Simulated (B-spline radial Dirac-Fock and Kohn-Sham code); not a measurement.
**Levels of muonic ²³¹Pa**

Nucleus: ²³¹Pa, uniformly charged sphere, rms radius 5.6995 fm (empirical formula).

Model: the Dirac equation of a negative muon with reduced mass in the field of a spherical finite nucleus, with the Uehling potential to all orders; nuclear polarisation, deformation, hyperfine structure, self-energy, higher-order vacuum polarisation, relativistic recoil and electron screening are left out. Program: a radial finite-basis atomic code. For strongly deformed nuclei the low levels mix with nuclear rotations, which this model lacks.

| level | binding (keV) | point nucleus, no QED (keV) | vacuum polarisation (keV) | ⟨r⟩ (fm) |
| --- | --- | --- | --- | --- |
| 1s1/2 | 12080 | 26650 | 74.590 | 8.0 |
| 2s1/2 | 4260 | 6886 | 22.981 | 22.7 |
| 2p1/2 | 5852 | 6886 | 39.714 | 14.1 |
| 2p3/2 | 5623 | 5991 | 36.775 | 14.8 |
| 3s1/2 | 2118 | 2955 | 9.218 | 46.0 |
| 3p1/2 | 2612 | 2955 | 13.479 | 34.8 |
| 3p3/2 | 2555 | 2688 | 12.889 | 35.6 |
| 3d3/2 | 2693 | 2688 | 13.981 | 27.9 |
| 3d5/2 | 2629 | 2620 | 12.972 | 28.9 |
| 4d3/2 | 1509 | 1509 | 6.103 | 56.4 |
| 4d5/2 | 1483 | 1479 | 5.730 | 57.6 |
| 4f5/2 | 1484 | 1479 | 5.086 | 49.1 |
| 4f7/2 | 1470 | 1465 | 4.912 | 49.9 |

Task: By how much does the finite nuclear size lower the 1s binding energy?

Result: By 14640 keV, 54.95 % of the point-nucleus value (point value plus vacuum polarisation less the binding energy). The 1s orbit has ⟨r⟩ = 8.0 fm.

Values without a named source are computed, but for edge energies of neutral atoms, which are taken from tables.
